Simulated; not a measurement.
The numbers below are computed, except where a source is named.
Cs V, 51 electrons, occupied as [Kr] 4d10 5s2 5p3.

Level of theory: scalar-relativistic Kohn-Sham, LDA (Slater exchange, VWN5 correlation), spin-polarised, spherical densities, finite nucleus; open shells are filled with parallel spins first (spin-orbit coupling, left out, can overturn this in heavy ions); Fermi nuclear charge, rms radius 4.8041 fm (a radial shooting solver on a logarithmic mesh with Libxc functionals).

Energy parts (eV):
total: -211614.20
kinetic: 222892.96
electron-nucleus: -510040.69
Hartree: 80555.40
exchange-correlation: -5021.87

Orbitals (lengths in bohr, moments of r in powers of bohr):
orbital  occ.  eigenvalue (eV)      <r>
1s up       1        -35802.93  0.02613
1s down     1        -35802.74  0.02613
2s up       1        -5654.444   0.1122
2s down     1        -5654.335   0.1122
2p up       3        -5079.992  0.09824
2p down     3        -5079.835  0.09824
3s up       1        -1209.871   0.2995
3s down     1        -1209.700   0.2995
3p up       3        -1024.929   0.2973
3p down     3        -1024.743   0.2973
3d up       5        -752.5780   0.2737
3d down     5        -752.4027   0.2737
4s up       1        -263.2878   0.6945
4s down     1        -262.9228   0.6941
4p up       3        -204.0127   0.7390
4p down     3        -203.6082   0.7381
4d up       5        -117.6373   0.8339
4d down     5        -117.0590   0.8300
5s up       1         -67.3808    1.636
5s down     1         -64.8447    1.632
5p up       3         -52.2502    1.846
5p down     0         -49.6455    1.855
4f up       0         -31.7446    1.383
4f down     0         -30.1940    1.348
6s up       0         -27.0260    3.303
6s down     0         -26.0988    3.387

The highest occupied level is 5p up at -52.250 eV. The electron density at the nucleus is 3.053e+05 e/bohr^3 (large components only). The density falls to 0.001 e/bohr^3 at r = 3.40 bohr. For comparison, the ionisation energy in NIST's Atomic Spectra Database is 56 eV (theoretical). In exact Kohn-Sham theory the highest level is minus the ionisation energy, but local and semilocal functionals leave it too shallow, through self-interaction and a potential that decays too fast; potentials with the right tail come closer. Spin moment in Bohr magnetons: 3. Summed over all electrons, <r^2> = 32.08 bohr^2, which gives a Langevin (diamagnetic) susceptibility term of -25.4 x 10^-6 cm^3/mol.

Timing: the calculation behind this took 0.29 s on one thread (processor not recorded).
